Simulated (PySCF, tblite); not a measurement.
A database entry of computed molecular properties. Lists by class give the value and the number of equivalent atoms.

```json
{
 "formula": "C6H14N2",
 "smiles": "CC/C=N\\NC(C)C",
 "inchi": "InChI=1S/C6H14N2/c1-4-5-7-8-6(2)3/h5-6,8H,4H2,1-3H3/b7-5-",
 "charge": 0,
 "multiplicity": 1,
 "geometry_level": "GFN2-xTB",
 "atoms_angstrom": [
  ["C", -3.132, 0.593, -0.431],
  ["C", -2.402, -0.681, 0.003],
  ["C", -1.342, -0.375, 1.027],
  ["N", -0.156, 0.023, 0.83],
  ["N", 0.331, 0.299, -0.386],
  ["C", 1.778, 0.273, -0.514],
  ["C", 2.389, 1.146, 0.577],
  ["C", 2.328, -1.156, -0.448],
  ["H", -2.43, 1.314, -0.844],
  ["H", -3.626, 1.05, 0.423],
  ["H", -3.883, 0.366, -1.186],
  ["H", -3.12, -1.383, 0.43],
  ["H", -1.951, -1.157, -0.875],
  ["H", -1.614, -0.473, 2.069],
  ["H", -0.167, -0.077, -1.193],
  ["H", 2.005, 0.703, -1.498],
  ["H", 2.119, 0.748, 1.551],
  ["H", 2.006, 2.16, 0.501],
  ["H", 3.471, 1.166, 0.481],
  ["H", 1.9, -1.769, -1.24],
  ["H", 2.075, -1.599, 0.512],
  ["H", 3.409, -1.153, -0.56]
 ],
 "electronic_structure_code": "PySCF",
 "results": {
  "GFN2-xTB geometry": {
   "point_group": "C1",
   "rotational_constants_GHz": [4.294, 0.958, 0.927]
  },
  "PBE0/pcSseg-1 ground state and GIAO shieldings, non-relativistic": {
   "dipole_D": 1.81,
   "homo_eV": -6.04,
   "lumo_eV": 0.54,
   "shift_vs_computed_TMS_C_by_class_ppm": [
    [134.7, 1],
    [53.7, 1],
    [23.7, 2],
    [22.6, 1],
    [11.0, 1]
   ],
   "shift_vs_computed_TMS_H_by_class_ppm": [
    [6.5, 1],
    [5.26, 1],
    [3.34, 1],
    [2.05, 2],
    [1.28, 6],
    [1.0, 3]
   ],
   "shielding_other_nuclei_by_class_ppm": [
    ["N", -101.9, 1],
    ["N", 121.0, 1]
   ],
   "charges_hirshfeld_e_by_atom": [-0.12, -0.07, -0.01, -0.09, -0.08, 0.02, -0.13, -0.13, 0.04, 0.04, 0.04, 0.04, 0.03, 0.04, 0.11, 0.04, 0.03, 0.04, 0.04, 0.03, 0.04, 0.04]
  },
  "GFN2-xTB harmonic vibrations, gas phase": {
   "strongest_ir_bands_cm-1_km_per_mol_modes": [
    [633.4, 56.7, 1],
    [1206.5, 129.0, 1],
    [2905.2, 58.8, 1],
    [3022.4, 60.0, 1],
    [3047.7, 65.0, 1],
    [3063.9, 63.8, 2]
   ],
   "zpe_kcal_per_mol": 122.4
  }
 }
}
```

The dipole equals about 6.1 × 10⁻³⁰ C·m (1 D = 3.33564 × 10⁻³⁰ C·m). The zero-point energy, half the sum of the 60 harmonic wavenumbers, equals 42810 cm⁻¹ or 512 kJ/mol.

One conformer (not necessarily the lowest) at the GFN2-xTB geometry, without solvent or vibrations. NMR classes are plain means over equivalent atoms (diastereotopic ones count apart unless rotation or inversion swaps them), as if these changed places fast; in this geometry the members of some classes differ.

For the NMR shielding job (PBE0/pcSseg-1), hardware: one thread of an Arm Neoverse V1, no GPU, shared host. Cost: 43 s (with the writing of density and orbital grids), 0.91 GiB resident at most.

Conformer computed: `[CH3:1][CH2:2]/[CH:3]=[N:4]\[NH:5][CH:6]([CH3:7])[CH3:8]`: C1–C2–C3–N4 -84°, C3–N4–N5–C6 -159°, N4–N5–C6–C7 -51°.
